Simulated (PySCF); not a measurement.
Compound: (Me2Al-mu-Cl)2, C4H12Al2Cl2.
Z-matrix (Å and degrees, PBE0-D3(BJ)/def2-SVP geometry), rows numbered from 1:
```
Al
C   1  1.9450
C   1  1.9451  2  128.63
Cl  1  2.3306  2  108.37  3  -132.62
Al  4  2.3294  1   90.37  2  -108.87
C   5  1.9449  4  107.66  1  -108.79
C   5  1.9451  4  108.09  1   108.79
Cl  1  2.3252  2  107.59  3   131.75
H   2  1.1030  1  110.93  3   -60.89
H   2  1.1015  1  111.90  3   179.04
H   2  1.1027  1  111.48  3    58.48
H   3  1.1028  1  111.17  2    59.27
H   3  1.1014  1  111.71  2   179.51
H   3  1.1027  1  111.25  2   -60.21
H   6  1.1030  5  110.86  4   -71.59
H   6  1.1027  5  111.28  4   169.20
H   6  1.1015  5  112.05  4    48.61
H   7  1.1026  5  111.37  4    74.52
H   7  1.1029  5  111.05  4  -166.00
H   7  1.1016  5  111.73  4   -45.91
```

The closed-shell ground state was solved at several levels (PySCF, density fitting, gas phase, non-relativistic).

```
                          level  basis functions  HOMO (eV)  LUMO (eV)  gap (eV)  dipole (D)
B3LYP/pcSseg-1 (pcSseg-2 on Al)              262      -7.53       0.04      7.57        0.02
 PBE0/pcSseg-1 (pcSseg-2 on Al)              262      -7.76       0.21      7.97        0.02
  PBE/pcSseg-1 (pcSseg-2 on Al)              262      -6.47      -0.55      5.92        0.02
```

Problem. Estimate the row for B3LYP/def2-SVPD, a basis of 278 functions; the other rows only guide the guess.

Solution. HOMO -7.52 eV, LUMO -0.41 eV, gap 7.11 eV, dipole 0.02 D.

Problem. Over all these levels, which gives the widest orbital gap and which the narrowest?

Solution. PBE0/pcSseg-1 (pcSseg-2 on Al) (global hybrid, 25 % exact exchange) has the widest, 7.97 eV, and PBE/pcSseg-1 (pcSseg-2 on Al) (GGA) the narrowest, 5.92 eV. The two share the basis. From the narrowest to the widest the HOMO moves by -1.29 eV and the LUMO by +0.76 eV.

Problem. In the pcSseg-1 (pcSseg-2 on Al) basis, how does the gap go with the fixed share of exact exchange?

Solution. PBE (0 %) 5.92 eV; B3LYP (20 %) 7.57 eV; PBE0 (25 %) 7.97 eV. Each rise in the share widens the gap here.

Problem. How far do the dipole and the HOMO energy spread over the levels?

Solution. The dipole runs from 0.02 to 0.02 D (mean 0.02 D) and the HOMO from -7.76 to -6.47 eV.

One conformer stands for the species.

Wall time of the runs with 20 atoms in the input: B3LYP/pcSseg-1 Al:pcSseg-2 NMR shielding, 20 s; PBE/pcSseg-1 Al:pcSseg-2 NMR shielding, 24 s; PBE0/pcSseg-1 Al:pcSseg-2 NMR shielding, 31 s; TDDFT B3LYP/def2-SVPD, 39 s. They ran on 2 threads of AMD EPYC 9R45. Each time covers all that its run computed. The hosts were shared with other jobs, which can slow a run.
